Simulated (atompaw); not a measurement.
## Pseudopotential generation for mercury: PAW (atompaw), LDA (PW92), scalar-relativistic.

```json
{
 "Element": "mercury (Hg)",
 "Generator": "atompaw 4.2.0.5",
 "Type": "PAW",
 "Functional": "LDA (PW92)",
 "Relativity": "scalar-relativistic",
 "Frozen core": "[Kr] 4d10 4f14",
 "Valence charge": "20",
 "Reference configuration": "5s2 5p6 5d10 6s1.75 6p0.25",
 "Partial waves": "5s (bound): rc 1.50 bohr; 6s (bound): rc 1.40 bohr; 5p (bound): rc 1.65 bohr; 6p (bound): rc 2.05 bohr; 5d (bound): rc 2.05 bohr; 5d channel at -0.2 Ry: rc 2.05 bohr",
 "Local potential": "troulliermartins scheme with l = 3 at 0 Ry, radius 1.75 bohr",
 "Core correction": "smooth core density matched at 1.80 bohr",
 "Augmentation charge": "sinc compensation charge, radius 1.65 bohr; PAW radius 2.05 bohr; waves and projectors: custom rrkj vanderbiltortho"
}
```

All-electron outer shells of the reference configuration (LDA (PW92), scalar-relativistic, ld1.x):

| shell | level (eV) | outermost node (bohr) | outermost maximum (bohr) |
| --- | --- | --- | --- |
| 4d | -349.28 | 0.20 | 0.40 |
| 5s | -119.16 | 0.47 | 0.82 |
| 4f | -96.92 | – | 0.37 |
| 5p | -67.36 | 0.51 | 0.92 |
| 5d | -10.65 | 0.55 | 1.17 |
| 6s | -7.56 | 1.08 | 2.18 |
| 6p | -1.52 | 1.27 | 3.22 |

Problem. Does the generator finish with these settings?

Solution. Yes, a potential is produced.

Problem. Estimate the cutoffs (Ry, on a coarse ladder) from which the occupation-weighted sum of valence levels, in a spherical-Bessel basis at the reference potential, stays within 10 and 1 mRy of its value at 400 Ry.

Solution. 45 Ry and 70 Ry.

Problem. What does a ghost test show?

Solution. No extra level below or beside the all-electron valence levels (s, p, d, f tested).

Problem. Is the overlap operator S = 1 + Σ q|β⟩⟨β| positive definite (Bessel basis up to 400 Ry)?

Solution. Yes: its lowest eigenvalue is 0.20 (s channel).

Time and hardware: the atompaw run behind this took 10 s of wall time on one thread (processor not recorded).
